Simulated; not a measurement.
Values are calculated unless marked as measured or tabulated.
Species: the nobelium ion No46+. Configuration: [Kr] 4d10 4f10. Code: a radial shooting solver on a logarithmic mesh with Libxc functionals. Model: Dirac Kohn-Sham, exchange-only PBE, spin-unpolarised, spherical densities, finite nucleus; open shells fill j = l - 1/2 first; Fermi nuclear charge, rms radius 5.9 fm (estimated from 0.836 A^(1/3) + 0.57 fm).

Spin-orbit splittings of the eigenvalues, e(l+1/2) - e(l-1/2), with zeta = 2 splitting/(2l+1) and mean radii in bohr:

| shell | occ. | splitting (eV) | zeta (eV) | <r> j=l-1/2 | <r> j=l+1/2 |
|---|---|---|---|---|---|
| 2p | 6 | 6492 | 4328 | 0.03803 | 0.04971 |
| 3p | 6 | 1547 | 1032 | 0.1165 | 0.1370 |
| 3d | 10 | 293.6 | 117.4 | 0.1174 | 0.1232 |
| 4p | 6 | 453.7 | 302.5 | 0.2593 | 0.2944 |
| 4d | 10 | ? | ? | 0.2845 | 0.2940 |
| 4f | 10 | 24.87 | 7.107 | 0.2696 | 0.2738 |

Estimate the 4d splitting.

Answer. 82.98 eV (zeta = 33.19 eV).

Time and hardware: the calculation behind this took 0.12 s on one thread (processor not recorded).
